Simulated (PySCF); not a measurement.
B3Cl3H3N3. Atoms are numbered in the order given.

```xyz
12

Cl     3.2172     0.0000     0.0000
B      1.4347     0.0000     0.0000
N      0.7073    -1.2251     0.0000
B     -0.7174    -1.2425     0.0000
Cl    -1.6086    -2.7862     0.0000
N     -1.4146     0.0000     0.0000
B     -0.7174     1.2425     0.0000
Cl    -1.6086     2.7862     0.0000
N      0.7073     1.2251     0.0000
H      1.2141    -2.1029     0.0000
H     -2.4282     0.0000     0.0000
H      1.2141     2.1029     0.0000
```

Geometry: B3LYP-D3(BJ)/def2-SVP.

Calculation: CAM-B3LYP/def2-SVP (PySCF).

Atomic charges (e):

```tsv
atom	meta-Löwdin	Löwdin	Mulliken	IAO
Cl1	?	0.14	-0.11	-0.12
B2	?	-0.29	-0.05	0.31
N3	?	0.04	0.01	-0.47
B4	?	-0.29	-0.05	0.31
Cl5	?	0.14	-0.11	-0.12
N6	?	0.04	0.01	-0.47
B7	?	-0.29	-0.05	0.31
Cl8	?	0.14	-0.11	-0.12
N9	?	0.04	0.01	-0.47
H10	?	0.11	0.15	0.28
H11	?	0.11	0.15	0.28
H12	?	0.11	0.15	0.28
```

Problem. What belongs in the gaps? (The exact figures need the calculation; the answer reports its results.)

Solution. 
- Cl1, meta-Löwdin: -0.13
- B2, meta-Löwdin: 0.24
- N3, meta-Löwdin: -0.35
- B4, meta-Löwdin: 0.24
- Cl5, meta-Löwdin: -0.13
- N6, meta-Löwdin: -0.35
- B7, meta-Löwdin: 0.24
- Cl8, meta-Löwdin: -0.13
- N9, meta-Löwdin: -0.35
- H10, meta-Löwdin: 0.24
- H11, meta-Löwdin: 0.24
- H12, meta-Löwdin: 0.24

Problem. Give the Mayer and Wiberg (Löwdin basis) orders of the bonds. (The exact figures need the calculation; the answer reports its results.)

Solution. 
```csv
bond,Mayer,Wiberg
Cl1–B2,1.29,1.54
B2–N3,1.28,1.31
N3–B4,1.28,1.31
B4–Cl5,1.29,1.54
B4–N6,1.28,1.31
N6–B7,1.28,1.31
B7–Cl8,1.29,1.54
B2–N9,1.28,1.31
B7–N9,1.28,1.31
N3–H10,0.91,0.95
N6–H11,0.91,0.95
N9–H12,0.91,0.95
```
